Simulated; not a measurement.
Harmonic frequencies (cm⁻¹) at PBE0-D4/def2-TZVP from the program: 188, 305, 425, 608, 789, 882, 922, 946, 966, 1018, 1034, 1118, 1157, 1204, 1238, 1258, 1328, 1468, 1648, 3069, 3116, 3129, 3204, 3238.

Q: Which molecule is it?
A. `ClC1C=CC1`
B. `C=C=C(C)Cl`
C. `CC1(Cl)C=C1`
D. `N[SiH2][SbH2]`

A: A.

Wall times of runs on species here: PBE0-D4/def2-TZVP vibrational analysis (4 runs), 2.1 to 3.1 min each. They ran on 2 to 4 threads of various AMD EPYC and Arm Neoverse processors (where recorded). Some shared hosts; development build.
